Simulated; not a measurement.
Consider the ligand exchange at the Al–O bond: `CC[O][AlH2]` + `CC(O)O` → `CC(O)[O][AlH2]` + ethanol.

Computed with an electronic-structure code on PBE0-D4/def2-TZVP structures; ΔE is electronic, products minus reactants. CCSD(T)/CBS is the MP2 limit (def2-TZVPP, def2-QZVPP) plus CCSD(T) − MP2 in def2-TZVPP, frozen cores. DFT in def2-TZVPP. Each species was taken in one conformer, which may not be the lowest.

Question: Is it downhill or uphill in electronic energy at CCSD(T)/CBS, and by how much? (Best estimate.)

Answer: The calculation gave: Uphill: ΔE = +1.1 kcal/mol.

Question: What do these levels give: PBE0-D4, r2SCANh-D4, ωB97M-V, PBE-QIDH, revPBE, BLYP, r2SCAN, LC-ωPBE, RPA@PBE/def2-TZVPP, SCS-MP2/def2-TZVPP, CCSD(T)/def2-TZVPP, CCSD/CBS(def2)? (Best estimate.)

Answer: the program gave: PBE0-D4 1.1, r2SCANh-D4 1.0, ωB97M-V 1.0, PBE-QIDH 1.2, revPBE 1.6, BLYP 1.8, r2SCAN 1.1, LC-ωPBE 1.2, RPA@PBE/def2-TZVPP 1.1, SCS-MP2/def2-TZVPP 1.3, CCSD(T)/def2-TZVPP 1.1, CCSD/CBS(def2) 1.2 kcal/mol.

Largest T1 diagnostic among the species: 0.012.

Leaving LDA and LC-ωPBE aside and taking each functional with its dispersion term where it has one, the values, not all of them listed here, spread over 0.5 kcal/mol, from revPBE-D4 to B2PLYP.

Wall-clock times of runs on species here (9 to 12 atoms): revPBE-D4/def2-TZVPP single point (4 runs), 1.8 to 2.9 s each; PBE0-D4/def2-TZVP vibrational analysis (4 runs), 63 s to 3.6 min each. They ran on 2 to 4 threads of Arm Neoverse V1 or virtual AMD Turin (where recorded). Some hosts were shared, so the times are rough. The program was a development build.
